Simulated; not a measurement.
Li+, 2 electrons, occupied as 2p2 (not the ground configuration). Method: scalar-relativistic Kohn-Sham, PBE, spin-polarised, spherical densities, point nucleus; open shells are filled with parallel spins first; computed with a radial shooting solver on a logarithmic mesh with Libxc functionals.

Normalised radial functions P(r) = r R(r), r in bohr:

| r | 2p up |
|---|---|
| 0.02465 | 0.0016 |
| 0.02691 | 0.0019 |
| 0.02963 | 0.0022 |
| 0.03261 | 0.0027 |
| 0.0359 | 0.0033 |
| 0.03951 | 0.0039 |
| 0.04349 | 0.0047 |
| 0.04788 | 0.0057 |
| 0.0527 | 0.0068 |
| 0.05801 | 0.0082 |
| 0.06335 | 0.0097 |
| 0.06973 | 0.0117 |
| 0.07676 | 0.0140 |
| 0.08449 | 0.0168 |
| 0.093 | 0.0200 |
| 0.1024 | 0.0239 |
| 0.1127 | 0.0286 |
| 0.124 | 0.0340 |
| 0.1365 | 0.0405 |
| 0.1491 | 0.0474 |
| 0.1641 | 0.0562 |
| 0.1807 | 0.0664 |
| 0.1989 | 0.0784 |
| 0.2189 | 0.0922 |
| 0.241 | 0.1083 |
| 0.2652 | 0.1267 |
| 0.292 | 0.1478 |
| 0.3214 | 0.1718 |
| 0.3509 | 0.1966 |
| 0.3863 | 0.2266 |
| 0.4252 | 0.2599 |
| 0.4681 | 0.2963 |
| 0.5152 | 0.3357 |
| 0.5672 | 0.3776 |
| 0.6243 | 0.4217 |
| 0.6872 | 0.4671 |
| 0.7564 | 0.5130 |
| 0.826 | 0.5544 |
| 0.9093 | 0.5975 |
| 1.001 | 0.6367 |
| 1.102 | 0.6701 |
| 1.213 | 0.6958 |
| 1.335 | 0.7119 |
| 1.469 | 0.7167 |
| 1.617 | 0.7088 |
| 1.78 | 0.6878 |
| 1.944 | 0.6568 |
| 2.14 | 0.6112 |
| 2.356 | 0.5551 |
| 2.593 | 0.4912 |
| 2.854 | 0.4228 |
| 3.142 | 0.3535 |
| 3.459 | 0.2865 |
| 3.807 | 0.2246 |
| 4.191 | 0.1696 |
| 4.576 | 0.1264 |
| 5.037 | 0.0877 |
| 5.545 | 0.0578 |
| 6.104 | 0.0360 |
| 6.719 | 0.0210 |

2p up: eigenvalue -14.325 eV, 0 radial nodes, <r> = 1.88 bohr, 90 % of the charge inside 3.05 bohr.

Timing: the calculation behind this took 0.06 s of wall time on one thread (processor not recorded).
